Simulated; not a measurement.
PBE against CCSD(T) for [SrF]+. Each level is taken at its own relaxed geometries (where no basis is named, def2-TZVP with def2 ECPs; correlated levels with the program's default frozen cores; DFT functionals carry a dispersion term only where D3 is named).

The structure compared is the lowest at CCSD(T) among those that both levels reach and that pass the checks made (modes over 15 cm⁻¹, clear bonding, no singlet with degenerate open orbitals and, where defined, T1 under 0.022 for singlets or 0.03 for open shells and <S²> within 0.1 of the pure value). Its geometry at CCSD(T):

```xyz
2

Sr    -0.5212    -0.4921    -0.7214
F      0.5212     0.4921     0.7214
```
Charge +1, spin multiplicity 1.

| quantity | PBE | r2SCAN | B3LYP (VWN5) | PBE0 | CCSD(T) | PBE − CCSD(T) |
|---|---|---|---|---|---|---|
| mean F–Sr bond of the singlet (Å) | 2.013 | 2.009 | 2.019 | 2.003 | 2.034 | -0.021 |
| highest mode of the singlet (cm⁻¹) | 572 | 583 | 574 | 585 | 560 | +12 |

Singlets are unrestricted at PBE, r2SCAN, B3LYP (VWN5), PBE0, CCSD(T). CCSD(T) started from a stationary point reached with PBE0/def2-TZVP with def2 ECPs. Multiplicity 3 is left out (a loose contact at CCSD(T)). 

CCSD(T) is a level with limits of its own, so these are differences from it and not errors. Differences are taken before rounding.
Spin–orbit coupling is left out, which matters for heavy atoms.
CCSD(T): Frozen orbitals beyond the core potentials: 1.
Bonds are judged by distance (1.2 times the sum of covalent radii, 1.32 for bridging hydrogen, 1.5 where pieces are held stiffly; atoms across a flat four-ring of two O, N, S or halogen bridges, and doubly bridged s-block atoms, are not joined).
